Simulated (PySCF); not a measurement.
Species: GaMe2(OAc), C4H9GaO2.
Geometry (PBE0-D3(BJ)/def2-SVP, Å), atoms numbered from 1 in this order:
```xyz
16
C4H9GaO2 angstrom
Ga     0.7777   -0.0123    0.5525
C      0.3747   -0.0418    2.4667
H     -0.7078    0.0476    2.6381
H      0.8797    0.7845    2.9900
H      0.7191   -0.9854    2.9179
C      2.4534    0.0037   -0.4576
H      2.2544   -0.1023   -1.5341
H      3.1145   -0.8191   -0.1449
H      2.9955    0.9486   -0.2977
O     -0.6235    1.0937   -0.4424
C     -1.1546    0.0141   -0.8369
C     -2.3829    0.0267   -1.6860
O     -0.6294   -1.0776   -0.4684
H     -2.4275    0.9456   -2.2826
H     -3.2623    0.0042   -1.0235
H     -2.4154   -0.8642   -2.3248
```

Level of theory: TDDFT CAM-B3LYP/def2-SVPD, vertical, gas phase, core orbitals frozen in the response (PySCF 2.14.0, density-fitted response routines). Relativistic effects, spin–orbit coupling among them, are left out although an element past zinc is present.

Transition dipole moments from the ground state, in atomic units and in the frame of the coordinates above (overall signs are arbitrary), for the states with f of 0.002 or more among the lowest 11:

```
state  E (hartree)      μx      μy      μz
   S3       0.2615   0.507   0.019  -0.772
   S5       0.2784   0.564  -0.008   0.290
   S6       0.2859  -0.012  -0.276  -0.012
   S7       0.2939  -0.528   0.011  -0.380
   S8       0.3018   0.006   0.532   0.009
   S9       0.3043  -0.040   0.005   0.100
  S11       0.3113  -0.005  -0.482   0.001
```

Problem. What oscillator strength does each state have?

Solution. f = (2/3) ΔE |μ|² with ΔE in hartree (27.2114 eV).

```
state  |μ|² (au)  |μ| (D)      f
   S3      0.853     2.35  0.149
   S5      0.402     1.61  0.075
   S6      0.077     0.70  0.015
   S7      0.423     1.65  0.083
   S8      0.283     1.35  0.057
   S9      0.012     0.27  0.002
  S11      0.233     1.23  0.048
```

Problem. What angle do the transition dipoles of S8 and S11 make?

Solution. |cos θ| = |μa·μb| / (|μa| |μb|) = 1.00, so θ ≈ 1° (taken between 0 and 90°, since the signs are arbitrary).

Problem. What peak molar absorption coefficient would the strongest computed level give as a lone Gaussian band 0.4 eV wide at half height?

Solution. ε(max) = 2.175×10⁸ f / FWHM, with the width in cm⁻¹. S3: 2.175×10⁸ × 0.1488 / 3226 ≈ 10000 L mol⁻¹ cm⁻¹.

The run took 2.8 min (with the writing of density and orbital grids) on one thread of an Intel Xeon at 2.50 GHz, no GPU, shared host, and the process peaked at 1.2 GiB of memory.

One conformer stands for the species.
